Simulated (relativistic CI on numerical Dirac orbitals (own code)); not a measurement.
## Electric-dipole transitions in U5+

Method of calculation: Dirac-Coulomb-Breit CI, separate exchange-only KLI orbitals for each configuration, model QED (radiative potential, 1s self-energy scaled to tabulated hydrogen-like ionisation energies), valence Slater integrals scaled by 0.9, configuration energies shifted to the measured levels that pair with them (semi-empirical) (own radial code, finite nucleus).

Configurations in the expansion (outside the closed core [Xe] 4f14 5d10): 5f6s²6p⁶, 6s²6p⁶6d, 6s²6p⁶7s, 6s²6p⁶7p, 5f6s²6p⁵6d, 5f³6s²6p⁴, 5f²6s²6p⁵, 6s²6p⁶5g, 5f6s²6p⁴6d², 5f6s²6p⁵6f, 6s²6p⁵6d², 6s²6p⁶7d, 6s²6p⁶8s, 6s²6p⁶6f, 5f6s²6p⁵7s, 5f6s6p⁶6d, 5f²6s²6p⁴6d, 6s²6p⁶8p, 5f6s²6p⁵6g, 6s²6p⁶7f, 5f6s²6p⁵7p, 5f³6p⁶, 6s²6p⁵7p², 5f6s²6p⁴6f², 6s²6p⁵6d7s, 6s²6p⁵6f7s, 6s²6p⁶6g, 6s6p⁶6d², 5f6p⁶6d², 5f6s²6p⁴7s². Levels of other configurations are missing.

| λ vac (Å) | Lower | Upper | A (s⁻¹) | E lower (cm⁻¹) | E upper (cm⁻¹) |
| --- | --- | --- | --- | --- | --- |
| 787.56 | 6s²6p⁶6d ²D3/2 [3] | 6s²6p⁶7p ²P°3/2 [127] | 1.32e+08 | 91414.8 | 218389.2 |
| 807.50 | 6s²6p⁶6d ²D3/2 [3] | 6s²6p⁶7p ²P°3/2 [121] | 2.37e+08 | 91414.8 | 215253.3 |
| 845.35 | 6s²6p⁶6d ²D5/2 [4] | 6s²6p⁶7p ²P°3/2 [127] | 9.54e+08 | 100095.3 | 218389.2 |
| 868.37 | 6s²6p⁶6d ²D5/2 [4] | 6s²6p⁶7p ²P°3/2 [121] | 2.25e+09 | 100095.3 | 215253.3 |
| 975.06 | 6s²6p⁶6d ²D3/2 [3] | 6s²6p⁶7p ²P°1/2 [63] | 2.99e+09 | 91414.8 | 193972.9 |
| 999.05 | 5f6s²6p⁶ ²F°5/2 [1] | 6s²6p⁶6d ²D5/2 [4] | 2.06e+07 | 0.0 | 100095.3 |
| 1076.2 | 5f6s²6p⁶ ²F°7/2 [2] | 6s²6p⁶6d ²D5/2 [4] | 3.43e+08 | 7175.3 | 100095.3 |
| 1093.9 | 5f6s²6p⁶ ²F°5/2 [1] | 6s²6p⁶6d ²D3/2 [3] | 3.11e+08 | 0.0 | 91414.8 |
| 1299.7 | 6s²6p⁶7s ²S1/2 [41] | 6s²6p⁶7p ²P°3/2 [127] | 5.53e+08 | 141447.6 | 218389.2 |
| 1354.9 | 6s²6p⁶7s ²S1/2 [41] | 6s²6p⁶7p ²P°3/2 [121] | 1.16e+09 | 141447.6 | 215253.3 |

Terms are leading LS components. Brackets give the number of a level in order of energy, since labels repeat. The list gives strong lines, with weight on those to low levels, without configurations whose count of f electrons has no measured partner, without configurations that were not tied to measured data, without lines whose two gauges differ by over a factor of 2.5, among the lowest 400 of 6137 levels, so that lines to higher ones, which can be the strongest, are missing. Levels whose partners in the same complex of configurations lie outside the list can be far off, and so can their lines. Rates are taken at the computed energies, electric ones in the length gauge.

Configurations whose levels could be paired with our table of measured levels were shifted onto them, all but the ground configuration, by the median error of their levels; single terms can still be off by 1,000 to 2,000 cm⁻¹ or more, and rates follow the energies as ν³ (E1, M1) or ν⁵ (E2). The others borrow a shift and can be off by several thousand cm⁻¹ or more. Levels and lines within the n = 5 or 6 shells can be off by up to 10 % or somewhat more, and those that change n by about 2 %, since core polarisation is missing. 6 of the 6 excited levels that our extract of the measured tables holds in this range could be paired (the sources list more); they are missed by 421 cm⁻¹ on average and 633 at most, after the shifts were fitted to these levels, and levels without a partner can miss by more. Levels that differ in their count of f electrons can be misplaced by several ten thousand cm⁻¹, since the correlation energy of f electrons is missing or only estimated; rates across such gaps can be off by orders of magnitude.

LS names give the leading component of a level, which can be under half, so a name can repeat, a term be missing and a line seem to break the LS rules.

The calculation behind this took 31 s on one thread of Arm Neoverse N1. The host was shared, so the time is rough.
